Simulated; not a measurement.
# Match the barriers

Saddle point of CH$_{5}$AlCl$_{2}$O, singlet (CH₃AlCl₂ ([CH3][Al]([Cl])[Cl]) + H₂O → AlHCl₂O ([OH][Al]([Cl])[Cl]) + CH₄; bonds formed: C2–H5; dative contacts that become bonds: Al1–O6; bonds broken: Al1–C2, H5–O6), PBE0-D4/def2-TZVP structure:

Al1  (-0.830, 0.563, -0.006)
C2  (1.187, 0.052, -0.191)
Cl3  (-1.881, 0.425, -1.823)
Cl4  (-1.076, 2.289, 1.148)
H5  (0.193, -0.836, 0.415)
O6  (-0.905, -1.027, 0.896)
H7  (1.252, 0.596, -1.143)
H8  (1.760, 0.595, 0.561)
H9  (1.709, -0.888, -0.403)
H10  (-1.408, -1.769, 0.547)
(Å)

Basis: def2-TZVPP, with def2-QZVPP for the basis limit; cores frozen in the correlated methods. Extrapolation: Hartree–Fock as exp(−7.88 √X), correlation as X^−2.97. Four methods, as single points on the PBE0-D4 structures, gave these electronic barriers from the start structure: 12.74, 20.04, 23.11, 33.64 kcal/mol.

(1) The methods were, in alphabetical order, CCSD(T), HF, PBE0-D4, SPW92. Which gave which? (A judgement: the text doesn't fix the answer.)

No T1 diagnostic of these runs exceeds 0.010.

## Answers

(1) By the calculation: SPW92 12.74; PBE0-D4 20.04; CCSD(T) 23.11; HF 33.64 kcal/mol. For comparison, CCSD(T) at an estimated basis limit (MP2 extrapolated from triple and quadruple zeta, plus CCSD(T) − MP2 in triple zeta) gives 23.09 kcal/mol.

The step is the kind of ligand exchange by which a precursor binds to a hydroxyl group, or is hydrolysed, in atomic layer deposition of oxides.

Labels in which every atom is bracketed show which atoms are joined, not bond orders.

For scale, one of the runs: CCSD(T)/def2-TZVPP, 258 basis functions, launched by `dft run in.yaml --threads 8 --pin off --events-out ev --progress --plain --max-ram 19148MiB`. The run took 100 s on 8 CPU threads of an Intel Xeon (shared host), with 5.6 GiB of host memory at its peak.
